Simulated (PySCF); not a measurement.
C7H10OSi.
SMILES with atom numbers: `[CH:1]1=[CH:2][Si:3]2([CH:4]=[CH:5]1)[CH2:6][CH2:7][O:8][CH2:9]2`

Probes without a nucleus sit at each ring's centroid and 1 Å off its mean plane on both sides; NICS is minus the shielding there, NICSzz its component along the normal. Level: GIAO PBE0/pcSseg-1 (PySCF, non-relativistic, gas phase) on the GFN2-xTB geometry, one conformer.

Ring bond lengths (Å), with Mayer bond orders in brackets: C1–C2 1.338 (1.84), C2–Si3 1.882 (0.88), Si3–C4 1.883 (0.86), C4–C5 1.338 (1.84), C5–C1 1.453 (1.08); Si3–C6 1.908 (0.88), C6–C7 1.531 (1.02), C7–O8 1.406 (0.94), O8–C9 1.416 (0.89), C9–Si3 1.921 (0.90).

Problem. What do the NICS probes read (ppm)?

Solution. 
| ring | type | NICS(0) | NICS(1), two faces | NICS(1)zz, two faces | rms pucker (Å) | centre to ring atoms, mean (Å) |
| --- | --- | --- | --- | --- | --- | --- |
| C1–C2–Si3–C4–C5 | 5-membered ring with Si; formal bonds 2 double, 3 single | 1.8 | -0.9 / -1.0 | 3.0 / 2.9 | 0.00 | 1.34 |
| Si3–C6–C7–O8–C9 | 5-membered ring with O and Si; formal bonds all single | -5.7 | -3.7 / -3.2 | -4.9 / -4.3 | 0.18 | 1.36 |

Problem. What do they say, and how far can they be read as aromaticity?

Solution. 
- C1–C2–Si3–C4–C5: mean NICS(1)zz 3.0 ppm, near zero. Si3 has four or more neighbours, and the NICS criterion for π rings isn't applied.
- Si3–C6–C7–O8–C9: mean NICS(1)zz -4.6 ppm, shielded. Si3, C6, C7, C9 have four or more neighbours; no verdict on aromaticity is drawn.

Problem. What field does 1 T along the ring normal induce along that normal at the first NICS(1) probe listed for ring Si3–C6–C7–O8–C9, 1 Å off the ring?

Solution. NICSzz × B0 = -4.9 ppm × 1 T = -5 μT, against the applied field.

Problem. Give the inner angles of the rings and the Hirshfeld charges of the ring atoms.

Solution. 
- C1–C2–Si3–C4–C5: C1 116.9° (-0.045 e), C2 108.1° (-0.150 e), Si3 90.0° (+0.377 e), C4 108.1° (-0.153 e), C5 116.9° (-0.044 e); sum 540.0° against 540° for a flat convex ring.
- Si3–C6–C7–O8–C9: Si3 91.4° (+0.377 e), C6 101.6° (-0.166 e), C7 110.7° (-0.002 e), O8 110.6° (-0.152 e), C9 104.1° (-0.089 e); sum 518.3° against 540° for a flat convex ring.

The run took 74 s of wall time on an Arm Neoverse N1 with one thread, no GPU (shared host), and the process peaked at 0.87 GiB of memory. This is the whole shielding run at PBE0/pcSseg-1, SCF included.
